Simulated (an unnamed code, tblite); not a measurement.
Species of one formula, C₁₂H₁₄FeO₂ (singlet), each relaxed with PBE-D4/def2-SVP in the unnamed code.

The xTB rows come from tblite. Single mean-field runs in def2-TZVP are fitted with def2-universal-jkfit.

Run but left out: HF/STO-3G (A: restricted singlet, unstable in another Hartree–Fock run and untested here); HF/def2-SVP, HF/def2-TZVP, MP2/def2-SVP, MP2/def2-TZVP, CCSD/def2-SVP, CCSD(T)/def2-SVP (A: restricted singlet, unstable towards broken spin symmetry).

A: The restricted singlet is unstable towards broken spin symmetry in Hartree–Fock (as tested in another run); at PBE-D4/def2-SVP, PBE-D4/def2-TZVP, r2SCAN-D4/def2-TZVP, PBE0-D4/def2-SVP and others this wasn't settled. B: The restricted singlet is unstable towards broken spin symmetry in Hartree–Fock (as tested in another run); at PBE-D4/def2-SVP, PBE-D4/def2-TZVP, r2SCAN-D4/def2-TZVP, PBE0-D4/def2-SVP and others this wasn't settled.

Other spin states weren't relaxed.

A: Fe(C5H4CH2OH)2 (C₁₂H₁₄FeO₂)

```xyz
29

C     1.483    0.040    1.367
C     1.533    0.731    2.698
C     1.164   -1.350    1.142
C     1.313   -1.628   -0.260
C     1.736   -0.416   -0.912
C     1.852    0.609    0.089
C    -1.461    0.030   -1.391
C    -1.380   -0.259   -2.862
C    -1.883   -0.895   -0.365
C    -1.899   -0.200    0.893
C    -1.497    1.162    0.655
C    -1.238    1.308   -0.752
Fe   -0.042   -0.132    0.046
O     2.704    0.405    3.437
O    -2.660   -0.282   -3.481
H     1.422    1.834    2.544
H     0.677    0.408    3.326
H     3.463    0.580    2.849
H     0.842   -2.060    1.914
H     1.116   -2.589   -0.751
H     1.919   -0.294   -1.987
H     2.133    1.656   -0.087
H    -0.689    0.476   -3.343
H    -0.944   -1.266   -3.028
H    -3.100    0.556   -3.246
H    -2.128   -1.953   -0.526
H    -2.150   -0.637    1.868
H    -1.391    1.944    1.417
H    -0.891    2.221   -1.254
```

B: Fe(C5H4OMe)2 (C12H14FeO2)

```xyz
29

C    -0.763    0.184    1.925
C    -2.137    2.054    2.303
C     0.493   -0.517    1.975
C     0.382   -1.677    1.128
C    -0.929   -1.666    0.531
C    -1.641   -0.509    1.013
C     1.451   -0.020   -1.488
C     1.884   -2.115   -2.464
C     1.730    1.049   -0.565
C     0.573    1.905   -0.522
C    -0.428    1.342   -1.392
C     0.107    0.142   -1.987
Fe    0.087    0.021    0.055
O    -1.002    1.293    2.673
O     2.376   -0.964   -1.801
H    -2.075    2.381    1.240
H    -2.156    2.945    2.959
H    -3.084    1.485    2.446
H     1.359   -0.212    2.573
H     1.166   -2.427    0.961
H    -1.327   -2.411   -0.170
H    -2.662   -0.222    0.738
H     1.089   -2.617   -1.865
H     2.739   -2.806   -2.589
H     1.471   -1.871   -3.469
H     2.671    1.175   -0.017
H     0.472    2.818    0.078
H    -1.429    1.753   -1.579
H    -0.417   -0.514   -2.691
```

Problem. Estimate which lies lowest at each level, and how far above it the others are (eV).

Solution. 
```csv
level,A,B
GFN1-xTB,0.32,0.00
GFN2-xTB,0.26,0.00
PBE-D4/def2-SVP,0.00,0.46
PBE-D4/def2-TZVP,0.00,0.64
r2SCAN-D4/def2-TZVP,0.00,0.64
PBE0-D4/def2-SVP,0.00,0.62
PBE0-D4/def2-TZVP,0.00,0.73
ωB97X-V/def2-TZVP,0.00,0.70
```
Point groups (tolerance 0.1 Å): A C2, B C2. From def2-SVP to def2-TZVP the PBE0 values move by up to 0.11 eV, so results in the small set are rough.

Wall time of the runs with 29 atoms in the input: PBE-D4/def2-SVP single point in the unnamed code (2 runs), 2.1 to 2.2 s each on one NVIDIA H100 GPU, with 2 threads; PBE0-D4/def2-SVP single point in the unnamed code (2 runs), 2 to 2.5 s each on one NVIDIA H100 GPU, with 2 threads; PBE0-D4/def2-TZVP single point in the unnamed code (2 runs), 2.4 to 2.6 s each on one NVIDIA H100 GPU, with 2 threads; r2SCAN-D4/def2-TZVP single point in the unnamed code (2 runs), 3.2 to 3.3 s each on one NVIDIA H100 GPU, with 2 threads; PBE-D4/def2-TZVP single point in the unnamed code (2 runs), 3.1 to 3.6 s each on one NVIDIA H100 GPU, with 2 threads; wB97X-V/def2-TZVP single point in the unnamed code (2 runs), 4.5 to 4.6 s each on one NVIDIA H100 GPU, with 2 threads. They ran on 2 threads of AMD EPYC 7R13, plus one NVIDIA H100 GPU. The times give a sense of scale, and aren't a controlled comparison. The hosts and some GPUs were shared with other jobs. The unnamed code was a development build.
